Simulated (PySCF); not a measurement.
Task: Write Cartesian coordinates for `C=C(CC(C)C)SC` as optimised with PBE0-D3(BJ)/def2-SVP.

Result: 
```
atom  x, y, z in Å
C1     1.3858    1.5145   -0.7959
C2     0.8829    0.6418    0.0895
C3    -0.5758    0.5960    0.4570
C4    -1.3130   -0.6762    0.0093
C5    -2.7524   -0.6488    0.5080
C6    -1.2461   -0.8628   -1.5002
S7     1.8148   -0.5846    0.9450
C8     3.4746   -0.3568    0.2970
H9     0.7219    2.2384   -1.2745
H10    2.4405    1.5495   -1.0713
H11   -1.0690    1.4772    0.0142
H12   -0.6744    0.6954    1.5521
H13   -0.8041   -1.5368    0.4790
H14   -3.3040    0.2015    0.0732
H15   -3.2886   -1.5690    0.2295
H16   -2.7981   -0.5508    1.6039
H17   -1.7360   -0.0237   -2.0226
H18   -1.7547   -1.7900   -1.8061
H19   -0.2052   -0.9126   -1.8526
H20    3.8625    0.6449    0.5340
H21    4.1038   -1.1095    0.7903
H22    3.5046   -0.5201   -0.7904
```

Any rigid rotation of these coordinates is as good. Atoms count from 1 in this order. S7 (sulfide sulfur) is bent (angle 103.0°). The C–S distances run from 1.762 Å (C2–S7, drawn single) to 1.796 Å (S7–C8, drawn single), a spread of 0.034 Å. The C–C distances run from 1.341 Å (C1=C2, drawn double) to 1.537 Å (C3–C4, drawn single), a spread of 0.196 Å. Of the pairs four or more bonds apart, C8···H10 is among the closest relative to their van der Waals radii: 2.56 Å, 88 % of the sum of Bondi's values.

Bonds between heavy atoms (Å): C1=C2 1.341, C2–C3 1.505, C3–C4 1.537, C4–C5 1.524, C4–C6 1.522, C2–S7 1.762, S7–C8 1.796.

Method used: PySCF 2.14.0, PBE0-D3(BJ)/def2-SVP geometry optimisation, gas phase.

Point group: C1 (no symmetry element, even within 0.4 Å). Stationary, but not proved a minimum. The numbers are those of one conformer (C1–C2–C3–C4 113°, C2–C3–C4–C5 177°, C1–C2–S7–C8 -1°).

Cost: the PBE0-D3(BJ)/def2-SVP geometry optimisation behind this (22 atoms in its input) took 77 s (wall time) on one thread of Arm Neoverse V1, with a peak memory of 0.77 GiB. The host was shared, so the time is rough.
